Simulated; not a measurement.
Es3+, 96 electrons, occupied as [Rn] 5f8.5 7s0.5 7p1 (fractional occupations, a model configuration).

Method: scalar-relativistic Kohn-Sham, PBE, spin-unpolarised, spherical densities, finite nucleus; Fermi nuclear charge, rms radius 5.85 fm (estimated from 0.836 A^(1/3) + 0.57 fm); computed with a radial shooting solver on a logarithmic mesh with Libxc functionals.

Energy parts (hartree):
| part | energy |
|---|---|
| total | -33791.8294 |
| kinetic | 41064.6809 |
| electron-nucleus | -86613.6534 |
| Hartree | 12295.3991 |
| exchange-correlation | -538.2560 |

Orbitals (lengths in bohr, moments of r in powers of bohr; r(90%) holds 90 % of the orbital's charge):
orbital  occ.  eigenvalue (hartree)  r(90%)      <r^2>   <1/r>
1s          2             -5109.300  0.0228  0.0002114   140.8
2s          2             -984.6074  0.0802   0.003125   33.25
2p          6             -795.5317  0.0799   0.002917   26.56
3s          2             -255.5421   0.195    0.02005   12.16
3p          6             -203.9246   0.207    0.02219   10.31
3d         10             -164.0482   0.195    0.01861   9.474
4s          2             -68.99118   0.406    0.09106   5.332
4p          6             -52.17684   0.446     0.1085   4.593
4d         10             -36.98771   0.471     0.1174   4.144
4f         14             -21.53187   0.476     0.1116   3.806
5s          2             -17.02169   0.813     0.3726   2.464
5p          6             -11.63743   0.927     0.4790   2.100
5d         10              -6.44537    1.09     0.6429   1.768
5f        8.5              -1.67729    1.62      1.280   1.263
6s          2              -3.58090    1.75      1.713   1.073
6p          6              -2.24105    2.17      2.574  0.8537
7s        0.5              -1.03356    3.97      8.811  0.4502
7p          1              -0.74005    4.94      13.68  0.3579

The highest occupied level is 7p at -20.138 eV. The electron density at the nucleus is 1.256e+07 e/bohr^3 (large components only).

Timing: the calculation behind this took 0.25 s on one thread (processor not recorded).
